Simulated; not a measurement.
`C=C[SiH]([SiH3])Cl` → `C=C[SiH]Cl`• + `[SiH3]`• at 500 K and 1 bar (homolysis of the Si–Si bond).

Isolated molecules relaxed with PBE0-D4/def2-TZVP; ΔE leaves out vibrations. CBS: MP2 limit from def2 TZ/QZ plus the TZ coupled-cluster correction, frozen cores. This one scheme is used for every species. No spin–orbit coupling; open shells (•) take unrestricted orbitals. One conformer a species, not always the lowest.

| species | CCSD(T)/CBS energy (Eh) | H − E (kJ/mol) | S (J/(mol·K)) |
| --- | --- | --- | --- |
| `C=C[SiH]([SiH3])Cl` | -1118.27749 | 260.0 | 460.1 |
| `C=C[SiH]Cl`• | -827.34261 | 172.8 | 373.6 |
| `[SiH3]`• | -290.80808 | 75.1 | 240.4 |

H − E and S are ideal-gas, rigid-rotor, harmonic terms from PBE0-D4/def2-TZVP, for one conformer and one mirror image of each species, with the whole ground term of open shells counted as degenerate. 1 Eh = 2625.50 kJ/mol, R = 8.31446 J/(mol·K).

Problem. By hand: ΔE, ΔH, ΔS and ΔG.

Solution. ΔE = (-827.34261) + (-290.80808) − (-1118.27749) = 0.12680 Eh = 332.9 kJ/mol. Δ(H − E) = 172.8 + 75.1 − 260.0 = -12.1, so ΔH = 320.8 kJ/mol. ΔS = 373.6 + 240.4 − 460.1 = 153.9 J/(mol·K). ΔG = 320.8 − 500 × (153.9)/1000 = 243.9 kJ/mol.

Problem. By hand: the equilibrium constant, and the temperature at which ΔG would vanish if ΔH and ΔS stayed fixed.

Solution. log₁₀ K = −ΔG/(RT ln 10) = -25.5. ΔG = 0 at ΔH/ΔS = 2084 K.

The number of gas molecules changes by +1, which sets the sign of ΔS. A doubt of 5 kJ/mol in ΔE shifts log₁₀ K by 0.5 here. Other conformers and mirror images would add mixing entropy, several J/(mol·K) or more a flexible species. These are equilibria of isolated gas molecules and say nothing of rates. Largest T1 diagnostic: 0.026 (customary marks: 0.02 for closed shells, 0.045 for open ones).

Wall-clock times of runs on species here (4 to 12 atoms): PBE0-D4/def2-TZVP relaxation (3 runs), 2 to 27 s each; PBE0-D4/def2-TZVP vibrational analysis (3 runs), 19 s to 2.4 min each. They ran on 2 to 4 threads of various AMD EPYC and Intel Xeon processors. The hosts were shared, so the times are rough. The program was a development build.
